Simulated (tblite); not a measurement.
Isomers of C5H11N3Si. Level: GFN2-xTB in tblite, geometry and Hessian alike; calculated harmonic values, unscaled, isolated species. This tight-binding method is rough: wavenumbers can miss measured ones by several per cent, in bad cases by 10 to 20. Modes of hydrogen on silicon can be 10 to 20 % off. One conformer each.

Electronic energies: GFN2-xTB at the same geometries; isomer energies are rough at this level and their order can be wrong.

| SMILES | electronic energy, lowest = 0 (kcal/mol) |
| --- | --- |
| N[SiH](N)Cn1cccc1 | 1.0 |
| CC(C)n1ncc([SiH3])n1 | 18.8 |
| C[Si](C)(C)c1cnn[nH]1 | 48.0 |
| Cc1nncn1[SiH](C)C | 3.4 |
| Cc1ncnn1[SiH](C)C | 0.0 |

**Question.** How do GFN2-xTB zero-point energies change the relative energies?

**Answer.** 
```tsv
SMILES	ZPE (kcal/mol)	of it from modes above 1550 cm⁻¹	electronic (kcal/mol)	with ZPE, lowest = 0 (kcal/mol)	lowest mode (cm⁻¹)	rings
Cc1ncnn1[SiH](C)C	98.6	49.0	0.0	0.0	10i	1
N[SiH](N)Cn1cccc1	99.2	49.7	1.0	1.7	30	1
Cc1nncn1[SiH](C)C	98.5	49.1	3.4	3.3	19i	1
CC(C)n1ncc([SiH3])n1	97.1	44.6	18.8	17.3	13i	1
C[Si](C)(C)c1cnn[nH]1	99.6	48.6	48.0	49.0	11i	1
```

The zero-point energies span 2.5 kcal/mol, from `CC(C)n1ncc([SiH3])n1` to `C[Si](C)(C)c1cnn[nH]1`. Slightly imaginary modes are left out of the zero-point energy: `Cc1ncnn1[SiH](C)C` 10.0i cm⁻¹, `Cc1nncn1[SiH](C)C` 18.8i cm⁻¹, `CC(C)n1ncc([SiH3])n1` 12.5i cm⁻¹ and `C[Si](C)(C)c1cnn[nH]1` 10.5i cm⁻¹. The order is unchanged.

Time and hardware: 4 of the runs behind this (GFN2-xTB harmonic vibrations; inputs of 20 atoms) needed 0.87 to 2.8 s of wall time each, on one thread of various Arm Neoverse and Intel Xeon processors. The hosts were shared with other jobs.
